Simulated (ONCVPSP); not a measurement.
## How hard is this promethium (Pm) ONCV potential?

ONCVPSP 4.0.1 input, shortened (lines: element, Z, core and valence counts, functional; n l f; lmax; l rc ep ncon nbas qcut; lloc lpopt rc5 dvloc0; l nproj debl; icmod fcfact rcfact), LDA (Perdew-Zunger), scalar-relativistic:

```
  Pm 61.00    9    4        3      upf
    1    0    2.00
    2    0    2.00
    2    1    6.00
    3    0    2.00
    3    1    6.00
    3    2   10.00
    4    0    2.00
    4    1    6.00
    4    2   10.00
    4    3    5.00
    5    0    2.00
    5    1    6.00
    6    0    2.00
    3
    0    2.75    0.00    5    9    5.40
    1    2.35    0.00    3    6    4.60
    2    2.90    0.14    4    8    3.30
    3    1.05    0.00    3    8   13.80
    4    5    0.90   -1.00
    0    2    0.70
    1    3    3.20
    2    2    3.10
    3    2    1.80
    0    0.00    0.00
```

In the d channel the program set the typed energies aside and used 0.050, 3.150 Ha.

Q: For each optimised wave give the share of its norm inside rc, the residual kinetic energy above qcut (Ha) and the cutoffs (Ha) for errors of 10, 1, 0.1 and 0.01 mHa per electron.

A:

```tsv
wave	norm inside rc	residual KE	10 mHa	1 mHa	0.1 mHa	0.01 mHa
5s	0.986	3.2e-07	6.0	8.9	10.9	12.6
6s	0.124	3.6e-07	2.5	8.0	10.4	12.4
5p	0.866	5.2e-06	4.5	5.9	7.0	8.6
p projector 2	0.139	1.7e-04	5.2	6.1	15.7	31.5
p projector 3	0.109	1.6e-02	11.1	19.2	36.7	45.2
d projector 1	0.082	2.8e-04	2.9	4.7	8.6	25.5
d projector 2	0.214	1.6e-01	7.5	29.0	36.4	41.4
4f	0.616	2.8e-04	77.5	88.0	242.1	not reached
f projector 2	0.123	2.1e-04	76.0	87.9	105.0	226.9
```

The occupied waves need 88 Ha and 242 Ha for 1 and 0.1 mHa. Note: ghosts flagged at negative energy: s at -288.3 eV, d at -8.4 eV; GHOST(+) flagged for p at 81.3 eV. A true bound ghost makes a file unfit for plane-wave use. Tests left out (the all-electron energies of this program are off by 10 to 40 meV for near-neutral 4f atoms).

Timing: the ONCVPSP run behind this took 6.7 s on one thread (processor not recorded).
